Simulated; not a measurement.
Reactions of `BSC=CBC`.

Isolated molecules relaxed with PBE0-D4/def2-TZVP; ΔE leaves out vibrations. CCSD(T)/CBS adds triple-zeta CCSD(T) − MP2 to the extrapolated MP2 energy (def2 sets, frozen cores). This one scheme is used for every species, atoms too. Double bonds are as drawn, so ΔE can hold a change between cis and trans. Open shells (•) are unrestricted, without spin–orbit coupling. Spin–orbit coupling would lower the free atoms: a little for B, C, S. One conformer a species, not always the lowest.

Order these by ΔE at CCSD(T)/CBS, lowest first. (Estimate.)
A. `BS/C=C/BC` + H₂ → `BSC=C` + `BC`
B. `BS/C=C/BC` + H₂O → `CB/C=C/O` + `BS`
C. `BS/C=C/BC` + `[SiH3]S` → `CBS[SiH3]` + `BSC=C`
D. `BS/C=C/BC` + `NCF` → `CBNCF` + `BSC=C`
E. `BS/C=C/BC` → 2 B• + 3 C• + 8 H• + S•
F. `BS/C=C/BC` + CH₃OH → `CBOC` + `BSC=C`

F (-120.9 kJ/mol), D (-103.4 kJ/mol), C (-62.6 kJ/mol), A (+15.7 kJ/mol), B (+23.8 kJ/mol), E (+5428.5 kJ/mol).

Largest T1 diagnostic: 0.015, for `BS`.

Wall times of runs on species here: PBE0-D4/def2-TZVP vibrational analysis (11 runs), 0.15 s to 3.4 min each. They ran on 2 to 4 threads of various AMD EPYC, Arm Neoverse and Intel Xeon processors (where recorded). Some shared hosts; development build.
